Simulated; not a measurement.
Basis sets compared for (Me2Ga-mu-SMe)2 (C6H18Ga2S2). Charge 0, multiplicity 1. Geometry PBE-D4/def2-SVP. The program on 4 threads of Arm Neoverse V1 on a shared host; times are rough, and most runs start from earlier orbitals.

```xyz
28

Ga   -1.0373   -0.5866   -1.1453
C    -1.2925   -2.5531   -1.1921
C    -1.8777    0.7877   -2.3026
S    -1.3337    0.0992    1.1702
C    -2.1054    1.7585    1.0197
Ga    1.0488    0.5907    1.1347
C     1.9163   -0.7410    2.3211
C     1.2687    2.5619    1.1286
S     1.3530   -0.1389   -1.1652
C     2.0898   -1.8101   -0.9752
H    -2.3766   -2.7886   -1.2021
H    -0.8376   -2.9962   -2.1022
H    -0.8472   -3.0463   -0.3049
H    -1.4065    1.7817   -2.1679
H    -1.7625    0.4996   -3.3676
H    -2.9623    0.8846   -2.0897
H    -2.0313    2.2709    1.9973
H    -1.6106    2.3728    0.2457
H    -3.1722    1.6280    0.7578
H     3.0048   -0.8122    2.1197
H     1.7832   -0.4393    3.3801
H     1.4731   -1.7493    2.1984
H     0.8258    3.0208    2.0362
H     2.3481    2.8162    1.1084
H     0.7957    3.0238    0.2391
H     3.1506   -1.6961   -0.6833
H     1.5613   -2.4069   -0.2097
H     2.0342   -2.3317   -1.9492
```

Binding counts from free atoms (Ga doublet, C triplet, S triplet, H doublet) in the same basis, without a counterpoise term.

```tsv
level	functions	energy (Eh)	HOMO (eV)	LUMO (eV)	binding per atom (eV)	wall time
PBE-D4/def2-SVP	274	-4883.5294	-5.76	-0.55	3.80	8.5 s
PBE0-D4/def2-SVP	274	-4883.7348	-6.97	0.27	3.77	14 s
```

(1) Estimate the rows for PBE-D4/def2-TZVP (with forces), PBE0-D4/def2-TZVP.

## Answers

(1) 
```tsv
level	functions	energy (Eh)	HOMO (eV)	LUMO (eV)	binding per atom (eV)	wall time
PBE-D4/def2-TZVP (with forces)	464	-4884.5660	-5.85	-0.91	3.78	18 s
PBE0-D4/def2-TZVP	464	-4884.7573	-7.01	-0.07	3.75	44 s
```
